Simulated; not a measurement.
Two structures of CH$_{6}$AlClO, singlet, reached by relaxing down either side of one saddle point (PBE0-D4/def2-TZVP). Energies are electronic, without zero-point energy. Program: an electronic-structure code. Basis: def2-TZVPP and def2-QZVPP. Cores are frozen in the correlated methods. Extrapolation: Hartree–Fock as exp(−7.88 √X), correlation as X^−2.97. First:

```xyz
10
angstrom
Al -0.3680 -0.4585 0.3667
H -0.1541 -2.0112 0.6487
C -0.6996 0.2632 -1.4089
Cl -1.2730 0.6300 2.0012
H 2.0188 -0.5694 1.2019
O 1.4723 0.1593 0.8847
H -0.0230 -0.1663 -2.1544
H -0.5818 1.3504 -1.4352
H -1.7205 0.0428 -1.7364
H 1.3288 0.7596 1.6317
```

Second:

Al1  (-0.031, 0.464, 0.478)
H2  (0.022, -1.994, 0.827)
C3  (-0.603, 0.317, -1.360)
Cl4  (-1.428, 0.443, 2.060)
H5  (0.730, -1.869, 0.606)
O6  (1.585, 0.800, 0.850)
H7  (0.231, 0.048, -2.013)
H8  (-1.007, 1.270, -1.716)
H9  (-1.392, -0.430, -1.474)
H10  (1.892, 0.952, 1.742)
(Å)

**Question.** Which bonds change from the first to the second?

**Answer.** CH₄AlCl ([CH3][AlH][Cl]) + H₂O → CH₄AlClO ([CH3][Al]([OH])[Cl]) + H₂; bonds formed: H2–H5; dative contacts that become bonds: Al1–O6; bonds broken: Al1–H2, H5–O6.

**Question.** Give the saddle point's structure and its height above each. (To be estimated.)

**Answer.** The calculation gives: 0.774 eV above the first and 1.155 eV above the second (CCSD(T) at an estimated basis limit (MP2 extrapolated from triple and quadruple zeta, plus CCSD(T) − MP2 in triple zeta)).
| atom | x (Å) | y (Å) | z (Å) |
| --- | --- | --- | --- |
| Al1 | -0.2286 | -0.0386 | 0.4153 |
| H2 | 0.3882 | -1.6552 | 0.7601 |
| C3 | -0.7139 | 0.2787 | -1.4265 |
| Cl4 | -1.4706 | 0.5661 | 2.0164 |
| H5 | 1.1887 | -0.9753 | 0.9764 |
| O6 | 1.5434 | 0.1953 | 0.9028 |
| H7 | 0.0448 | -0.1040 | -2.1140 |
| H8 | -0.8296 | 1.3500 | -1.6170 |
| H9 | -1.6656 | -0.1988 | -1.6748 |
| H10 | 1.7435 | 0.5817 | 1.7614 |

The T1 diagnostic stays at or below 0.011.

The step is the kind of ligand exchange by which a precursor binds to a hydroxyl group, or is hydrolysed, in atomic layer deposition of oxides.

Labels in which every atom is bracketed show which atoms are joined, not bond orders.

For scale, one of the runs: CCSD(T)/def2-TZVPP, 230 basis functions, launched by `dft run in.yaml --threads 4 --pin off --events-out ev --progress --plain --max-ram 9574MiB`. Time: 100 s of wall clock on 4 CPU threads of an Intel Xeon; the host was shared. Peak host memory: 3.8 GiB.
